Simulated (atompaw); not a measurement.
# Pseudopotential generation for H: PAW (atompaw), PBEsol, scalar-relativistic.

Input for atompaw 4.2.0.5:

```
H 1
GGA-PBESOL scalarrelativistic loggrid 1500 logderivrange -2 5 176
1 0 0 0 0 0
1 0 1
0 0 0
v
0
1.30 1.25 1.00 1.00
y
0.05
n
custom rrkj vanderbiltortho besselshape
1 1 vpsmatchnc
1.30
1.30
PWSCFOUT
UPFDX 0.0125d0 UPFXMIN -7.d0 UPFZMESH 1.d0
END
```

Command:

```bash
atompaw < H.input > H.log
```

The program printed (summary file):

```
Completed calculations for H (AE)

 Exchange-correlation type: GGA, Perdew-Burke-Ernzerhof modified (PBEsol)

 Radial integration grid is logarithmic
 r0 =   6.3033849E-03 h =   6.3033849E-03   n =      1500 rmax =   8.0000000E+01

 Scalar relativistic calculation

 AEatom converged in  19 iterations
   nz     =   1.00
   delta  =       1.195890242575E-18

 All Electron Orbital energies:
  n  l      occupancy      energy
  1  0      1.0000000E+00 -4.6539246E-01

 Total energy
   Total                    :       -0.89979651018982

 ---
 Completed calculations for H (SC)

 Exchange-correlation type: GGA, Perdew-Burke-Ernzerhof modified (PBEsol)

 Radial integration grid is logarithmic
 r0 =   6.3033849E-03 h =   6.3033849E-03   n =      1500 rmax =   8.0000000E+01

 Scalar relativistic calculation

 SCatom converged in   1 iterations
   nz     =   1.00
   delta  =       3.480550954551E-20

 Valence Electron Orbital energies:
  n  l      occupancy      energy
   1  0      1.0000000E+00 -4.6539246E-01

 Total energy
   Total                    :       -0.89979651018981
   Valence                  :       -0.89979651018981

 PAW parameters:
       lmax =            0
         rc =    1.2984252790323771
        irc =          847
   rc_shape =    1.2500015102881010
    rc_vloc =   0.99495033429180457
    rc_core =   0.99495033429180457
   Vloc: VPS match (norm-conservation) with l= 1;e=   1.0000E+00
   Projector type: RRKJ pseudization + Vanderbilt ortho.
   Bessel compensation charge shape zeroed at   1.2500E+00

 Number of basis functions     2
 No.   n  nodes  l      Energy         Cp coeff         Occ
  1    1    0    0   -0.4653925E+00 -0.9793339E+04  0.1000000E+01
  2  999    1    0    0.5000000E-01 -0.2761691E+04  0.0000000E+00

 Eigenvalues of overlap operator (in the basis of projectors):
    1        6.64665819E-01
    2        3.49181201E+06

 Orbital leakage outside PAW augmentation regions
   orb  is_core?  %out_of_sphere
   1 0    F          56.85

 Summary of PAW energies
   Total valence energy     :     -0.89979932606587
   Smooth energy            :      0.68666881806979
   One center               :     -1.58646814413566
   Smooth kinetic           :      0.76179180983438
   Vloc energy              :     -0.12576517316493
   Smooth exch-corr         :     -0.45286724555092
   One-center xc            :     -0.02649364545418
```

The run took about 0.29 s on one core of a shared server CPU.
